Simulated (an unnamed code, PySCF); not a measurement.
Donor–acceptor adduct: BFH2 (SMILES BF) (first 4 atoms) with H2O (SMILES O); geometry from B3LYP-D3(BJ)/def2-TZVP, rigid monomers moved along the line of their centres of mass till B1···O5 is 3.16 Å.
(charge 0, multiplicity 1):
```xyz
7

B     -0.321     0.543     1.322
F     -0.586    -0.692     0.776
H      0.714     1.048     0.981
H     -1.281     1.233     1.531
O      0.489     0.249     4.359
H      1.234    -0.368     4.333
H     -0.259    -0.229     4.745
```

Quantity: the interaction energy.

Interaction energies are E(AB) − E(A) − E(B) at the monomers' geometry in the complex; basis-set methods are counterpoise corrected.

Correlated levels freeze the cores. CBS(a, b) extrapolates the correlation energy as X⁻³ and adds the Hartree–Fock energy of set b.

Run with the unnamed code (Gaussian orbitals); PySCF for the dispersion terms. Each number belongs to the level named beside it.

Costs are ratios of core time to PBE/def2-TZVPPD (roughly 4 s), for whole runs (searches for the state included, and forces where a run took them) on one shared machine, so rough; each difference counts from -3.51 kcal/mol (CCSD(T)/CBS(aug-cc-pVDZ, aug-cc-pVTZ), a level with limits of its own).

A star marks coupled-cluster runs past 200 virtual orbitals, where the program's memory plan changes under this machine's limit, so their costs aren't comparable with smaller runs.

```tsv
level	basis functions	cost	difference (kcal/mol)
PBE/def2-TZVPPD	185	×1	0.14
PBE-D3(BJ)/def2-TZVPPD	185	×1	-0.27
PBE0/def2-TZVPPD	185	×1	0.24
PBE0-D3(BJ)/def2-TZVPPD	185	×1	-0.15
B3LYP/def2-TZVPPD	185	×1	0.60
B3LYP-D3(BJ)/def2-TZVPPD	185	×1	-0.02
r2SCAN/def2-TZVPPD	185	×1	-0.18
r2SCAN-D3(BJ)/def2-TZVPPD	185	×1	-0.35
wB97X-V/def2-TZVPPD	185	×3	-0.10
wB97M-V/def2-TZVPPD	185	×3	-0.05
CCSD(T)/aug-cc-pVDZ	105	×5	0.12
CCSD(T)/aug-cc-pVTZ	230	×300*	0.05
```

With a budget of 30 times the cost of PBE/def2-TZVPPD, the closest level: B3LYP-D3(BJ)/def2-TZVPPD, at -0.02 kcal/mol; next is wB97M-V/def2-TZVPPD at -0.05 kcal/mol.

With a budget of 10 times the cost of PBE/def2-TZVPPD, the closest level: B3LYP-D3(BJ)/def2-TZVPPD, at -0.02 kcal/mol; next is wB97M-V/def2-TZVPPD at -0.05 kcal/mol.

The unnamed code is a first-principles code.
